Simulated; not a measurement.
Reactions of C₂H₈BNS, SMILES `CBSCN`.

Calculated with an electronic-structure code (gas phase, PBE0-D4/def2-TZVP geometries, no zero-point term in ΔE). CBS: MP2 limit from def2 TZ/QZ plus the TZ coupled-cluster correction, frozen cores. This one scheme is used for every species. Functionals use def2-TZVPP. Triplets are unrestricted, without spin–orbit coupling. Elements past krypton have def2 core potentials. For Ga, Te outer-core shells are correlated without core-valence functions, which leaves a few kJ/mol of doubt a bond. Scalar relativity is left out up to krypton. Each species was taken in one conformer, which may not be the lowest.

```json
{"reaction": "`CBSCN` + NH₃ → `NCN` + `CBS`", "CCSD(T)/CBS(def2) (eV)": "0.29"}
{"reaction": "`CBSCN` + `BNC` → `BN(C)BC` + `NCS`", "CCSD(T)/CBS(def2) (eV)": "0.20"}
{"reaction": "`CBSCN` + H₂Te → `CB[TeH]` + `NCS`", "CCSD(T)/CBS(def2) (eV)": "0.37"}
{"reaction": "`CBSCN` + `CCC(C)=O` → `CCC(=O)CC` + `BSCN`", "CCSD(T)/CBS(def2) (eV)": "0.58"}
{"reaction": "`CBSCN` → `CCB(N)S`", "CCSD(T)/CBS(def2) (eV)": "-1.78"}
{"reaction": "`CBSCN` + `[SiH3][GaH][SH]` → `BSCN` + `[CH3][Ga]([SiH3])[SH]`", "CCSD(T)/CBS(def2) (eV)": "?"}
{"reaction": "`CBSCN` + `C[O][Ga]([OH])[OH]` → `C[O][Ga]([OH])[O]C` + `BSCN`", "CCSD(T)/CBS(def2) (eV)": "?"}
{"reaction": "`CBSCN` → `BSCN` + `[CH2]` (triplet)", "CCSD(T)/CBS(def2) (eV)": "5.12"}
{"reaction": "`CBSCN` + `[AlH3]` → `BC` + `NC[S][AlH2]`", "CCSD(T)/CBS(def2) (eV)": "?"}
{"reaction": "`CBSCN` + `BN` → `CBBN` + `NCS`", "CCSD(T)/CBS(def2) (eV)": "1.50"}
```

(1) Fill in the missing values. (An estimate is asked.)

Largest T1 diagnostic: 0.014, for `C[O][Ga]([OH])[OH]`.

## Answers

(1) The calculation gave: `CBSCN` + `[SiH3][GaH][SH]` → `BSCN` + `[CH3][Ga]([SiH3])[SH]`: +0.21 eV; `CBSCN` + `C[O][Ga]([OH])[OH]` → `C[O][Ga]([OH])[O]C` + `BSCN`: +1.26 eV; `CBSCN` + `[AlH3]` → `BC` + `NC[S][AlH2]`: -0.02 eV.

Wall times of runs on species here (3 to 16 atoms): PBE0-D4/def2-TZVPP single point (23 runs), 0.25 to 4.5 s each on 2 to 4 threads, plus one NVIDIA H100 GPU for 2 of the runs; PBE0-D4/def2-TZVP vibrational analysis (18 runs), 1.5 s to 3.4 min each on 2 to 4 threads, plus one NVIDIA H100 GPU for one of the runs. They ran on various AMD EPYC, Arm Neoverse and Intel Xeon processors (where recorded). Some hosts and some GPUs were shared, and the program was a development build.
